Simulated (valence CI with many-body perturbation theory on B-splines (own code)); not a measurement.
**Basis-set convergence for Rn⁴⁵⁺**

Calculated by configuration interaction combined with many-body perturbation theory (CI+MBPT): five valence electrons over a frozen Dirac-Fock core [Kr], a basis of 7 s, 7 p, 8 d, 6 f, 4 g, 1 h functions for each j, with the one-electron correlation potential Σ1, the two-electron term Σ2, the three-electron term Σ3, Breit, model QED; selected CI, second order for the rest, scaled by the run's own slope (own B-spline code, finite nucleus).

No measured spectrum was set against this ion. As an estimate, large intervals hold to a few tenths of a per cent, small ones and those within an open d or f shell to about a per cent. Among the levels kept, up to 410 cm⁻¹ of a level comes from second order outside the variational space, and about a tenth of that is noise between levels of different J, which matters for small intervals. Only levels of the ground parity were solved; by the run's estimate the other parity begins above the list, which can be wrong where configurations are misplaced.

The reference run has the lowest level (4d3/2^4 4d5/2) J=5/2 and an ionisation energy of 2358.76 eV. Its largest variational space holds 19992 state functions.

Levels are named by their leading jj configuration (3d3/2^4 stands for four electrons in 3d with j = 3/2), which in mixed levels can hold well under half, so a name can repeat and another be missing. Letters in brackets count levels of one name in rising energy.

Changed runs:
A. basis 6 s, 6 p, 5 d, 5 f, 1 g
B. basis 5 s, 5 p, 4 d, 4 f

Excitation energies of the reference run in cm⁻¹, and shifts in cm⁻¹:

| Level | Reference | A | B |
| --- | --- | --- | --- |
| (4d3/2^3 4d5/2^2) J=5/2 [a] | 270924 | -318 | -728 |
| (4d3/2^3 4d5/2^2) J=7/2 [a] | 316055 | -130 | +163 |
| (4d3/2^3 4d5/2^2) J=3/2 [a] | 322177 | -107 | +137 |
| (4d3/2^3 4d5/2^2) J=11/2 | 325668 | -31 | +164 |
| (4d3/2^3 4d5/2^2) J=9/2 | 343635 | -75 | +563 |
| (4d3/2^3 4d5/2^2) J=5/2 [b] | 357118 | -88 | +860 |
| (4d3/2^3 4d5/2^2) J=1/2 | 370928 | -47 | +950 |
| (4d3/2^3 4d5/2^2) J=7/2 [b] | 373226 | +11 | +1044 |
| (4d3/2^3 4d5/2^2) J=3/2 [b] | 440156 | +135 | +1550 |
| (4d3/2^2 4d5/2^3) J=5/2 [a] | 582648 | -334 | -669 |
| (4d3/2^2 4d5/2^3) J=7/2 [a] | 617114 | -276 | -32 |
| (4d3/2^2 4d5/2^3) J=11/2 | 623017 | -179 | -81 |
| Ionisation energy (eV) | 2358.76 | -0.08 | -0.22 |

Run times: 3 timed runs behind this took 83 s to 3.3 min of wall time each, on one thread of Arm Neoverse N1. The hosts were shared with other jobs.
